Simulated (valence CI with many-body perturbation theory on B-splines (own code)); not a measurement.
Pa18+: calculated level list

Level of theory: configuration interaction combined with many-body perturbation theory (CI+MBPT): five valence electrons over a frozen Dirac-Fock core [Xe] 4f14, a basis of 7 s, 7 p, 8 d, 6 f, 4 g, 1 h functions for each j, with the one-electron correlation potential Σ1, the two-electron term Σ2, the three-electron term Σ3, Breit, model QED; selected CI, second order for the rest, scaled by the run's own slope (own B-spline code, finite nucleus).

No measured spectrum was set against this ion. As an estimate, terms of the open shell hold to 2 to 4 % of their energy, and close levels can change places. Among the levels kept, up to 720 cm⁻¹ of a level comes from second order outside the variational space, and about a tenth of that is noise between levels of different J, which matters for small intervals. Excitations out of the core, of the other parity, are not computed and may begin above about 72.9 eV (a cautious bound); beyond it only levels of the ground parity were kept, without lifetimes.

Levels 91 to 99 of 99, with energies above the lowest level, (5d3/2^4 5d5/2) J=5/2. "Leading %" is the weight of the configuration and term that name the level; weights of strongly mixed levels are sums over their largest components and can fall short. In the jj column 3d3/2^4 stands for four electrons in 3d with j = 3/2.

| No. | Configuration | Term | J | E (cm⁻¹) | Leading % | g | Second component | Leading jj |
| --- | --- | --- | --- | --- | --- | --- | --- | --- |
| 91 | 5d⁴6s | ²F | 5/2 | 1022200 | 65 | 0.929 | 28 % 5d⁴6s ⁴F | 5d3/2 5d5/2^3 6s (97 %) |
| 92 | 5d⁴6s | ²P | 1/2 | 1025200 | 67 | 1.114 | 20 % 5d⁴6s ⁴P | 5d3/2 5d5/2^3 6s (91 %) |
| 93 | 5d⁴6s | ²G | 7/2 | 1025900 | 61 | 0.970 | 31 % 5d⁴6s ²F | 5d3/2 5d5/2^3 6s (94 %) |
| 94 | 5d⁴6s | ²D | 5/2 | 1026700 | 66 | 1.278 | 23 % 5d⁴6s ⁴P | 5d3/2 5d5/2^3 6s (79 %) |
| 95 | 5d⁴6s | ²D | 3/2 | 1031200 | 57 | 0.985 | 33 % 5d⁴6s ²P | 5d3/2 5d5/2^3 6s (83 %) |
| 96 | 5d⁴6s | ⁴F | 9/2 | 1056700 | 45 | 1.240 | 23 % 5d⁴6s ²G | 5d5/2^4 6s (94 %) |
| 97 | 5d⁴6s | ²F | 7/2 | 1065700 | 42 | 1.085 | 19 % 5d⁴6s ²G | 5d5/2^4 6s (95 %) |
| 98 | 5d⁴6s | ²D | 5/2 | 1076900 | 47 | 1.235 | 16 % 5d⁴6s ⁴D | 5d5/2^4 6s (84 %) |
| 99 | 5d⁴6s | ²D | 3/2 | 1079400 | 53 | 0.910 | 17 % 5d⁴6s ²P | 5d5/2^4 6s (89 %) |

Where two levels of one J and parity lie close, their mixing, g and order are uncertain.

The calculation behind this needed 24 min on one thread of Intel Xeon at 2.3 GHz. The host was shared, so the time is rough.
